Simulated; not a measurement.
`OC1COB1F`, relaxed with RKS PBE-D4/def2-SVP from a rough embedded geometry. The force threshold is 0.03 eV/Å; the program also tests the step.

The species carries charge 0 and has multiplicity 1.

Start:

```xyz
10

O     0.785    0.372   -1.328
C     0.214    0.531   -0.066
C     0.247   -0.715    0.669
O    -1.139   -0.895    0.799
B    -1.376    0.397   -0.059
F    -2.373    0.708   -1.087
H     1.719    0.491   -1.241
H     0.563    1.394    0.534
H     0.668   -0.668    1.680
H     0.692   -1.614    0.100
```

```
step  energy (eV)  largest force (eV/Å)  largest move (Å)
   1   -9608.7154                 3.841             0.000
   2   -9609.9292                 3.375             0.196
   3   -9610.3140                 1.801             0.133
   4   -9610.3286                 0.687             0.133
   5   -9610.3948                 0.328             0.081
   6   -9610.3979                 0.081             0.014
   7   -9610.3983                 0.031             0.007
   8   -9610.3983                 0.015             0.003
```

End:

```xyz
10

O     0.920    0.458   -1.423
C     0.256    0.520   -0.184
C     0.202   -0.760    0.706
O    -1.269   -0.840    0.692
B    -1.314    0.221   -0.175
F    -2.414    0.709   -0.730
H     1.871    0.597   -1.262
H     0.534    1.417    0.422
H     0.570   -0.676    1.750
H     0.644   -1.646    0.205
```

Run time 6 s (4 threads of an Intel Xeon 6975P-C on a shared host); peak host memory 0.17 GiB.
